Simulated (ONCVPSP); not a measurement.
# Plane-wave convergence, ONCV potential for Fe

- Element: Fe (Z = 26)
- Generator: ONCVPSP 4.0.1
- Type: optimised norm-conserving Vanderbilt (ONCV)
- Functional: PBE
- Relativity: scalar-relativistic
- Frozen core: [Ne]
- Valence charge: 16
- Reference configuration: 3s2 3p6 3d6 4s2
- Partial waves: 3s+4s: rc 1.40 bohr, ncon 3, nbas 7, qcut 8.3 1/bohr, 2 projectors; 3p: rc 0.80 bohr, ncon 3, nbas 8, qcut 10.3 1/bohr, 2 projectors, debl 3.4 Ha; 3d: rc 1.15 bohr, ncon 4, nbas 8, qcut 12.1 1/bohr, 3 projectors, debl 0.7 Ha
- Local potential: polynomial inside 0.60 bohr (lpopt 5, dvloc0 6 Ha)
- Core correction: Teter function, fcfact 2.5, rcfact 1.45

Question: For each optimised wave give the share of its norm inside rc, the residual kinetic energy above qcut (Ha) and the cutoffs (Ha) for errors of 10, 1, 0.1 and 0.01 mHa per electron.

Answer:

```
         wave  norm inside rc  residual KE  10 mHa  1 mHa  0.1 mHa  0.01 mHa
           3s           0.956      2.3e-06     9.1   20.1     26.6      31.1
           4s           0.046      2.2e-06     6.8   15.8     25.4      31.0
           3p           0.483      5.4e-04    24.3   44.7    244.8     475.1
p projector 2           0.031      7.3e-05    19.1   26.4     49.1     223.8
           3d           0.615      5.6e-05    52.9   62.5     70.8     166.0
d projector 2           0.070      1.3e-05    44.0   56.8     66.3      75.4
d projector 3           0.054      2.3e-05    45.6   58.5     68.2      77.2
```

The occupied waves need 62 Ha and 245 Ha for 1 and 0.1 mHa. Note: ghosts flagged at negative energy: d at -8675.9 eV; GHOST(+) flagged for s at 220.2 eV. A true bound ghost makes a file unfit for plane-wave use.

Time and hardware: the ONCVPSP run behind this took 3.6 s on one thread (processor not recorded).
